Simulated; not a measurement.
The numbers below are computed, except where a source is named.
Question: All-electron atom: the astatine ion At3+ in [Hg] 6p2. Level of theory: scalar-relativistic Kohn-Sham, PBE, spin-polarised, spherical densities, finite nucleus; open shells are filled with parallel spins first (spin-orbit coupling, left out, can overturn this in heavy ions); Fermi nuclear charge, rms radius 5.5391 fm (a radial shooting solver on a logarithmic mesh with Libxc functionals). Some entries of the table are withheld. Estimate them.

orbital  occ.  eigenvalue (eV)  <r^2> (bohr^2)
1s up       1        -95887.81       0.0003253
1s down     1        -95887.76       0.0003253
2s up       1        -17410.22        0.004911
2s down     1        -17410.20        0.004911
2p up       3        -14818.47        0.004236
2p down     3        -14818.44        0.004236
3s up       1        -4271.062         0.03151
3s down     1        -4271.033         0.03151
3p up       3        -3535.338         0.03294
3p down     3        -3535.304         0.03294
3d up       5        -2817.537         0.02731
3d down     5        -2817.507         0.02731
4s up       1        -1029.133          0.1489
4s down     1        -1029.084          0.1489
4p up       3        -788.0615          0.1713
4p down     3        -788.0092          0.1713
4d up       5        -519.1182          0.1903
4d down     5        -519.0593          0.1903
4f up       7        -224.9066          0.2070
4f down     7        -224.8405          0.2070
5s up       1        -216.6122          0.6958
5s down     1        -216.4680          0.6956
5p up       3        -147.0676          0.9001
5p down     3        -146.9171          0.8983
5d up       5         -69.7331           1.428
5d down     5         -69.3774           1.408
6s up       1         -47.9496           3.828
6s down     1         -46.3627           3.786
6p up       2              (1)           5.660
6p down     0              (2)           5.704

Answer: 
(1) 6p up eigenvalue (eV): -33.0930
(2) 6p down eigenvalue (eV): -31.2934

Time and hardware: the calculation behind this took 0.39 s (wall time) on one thread (processor not recorded).
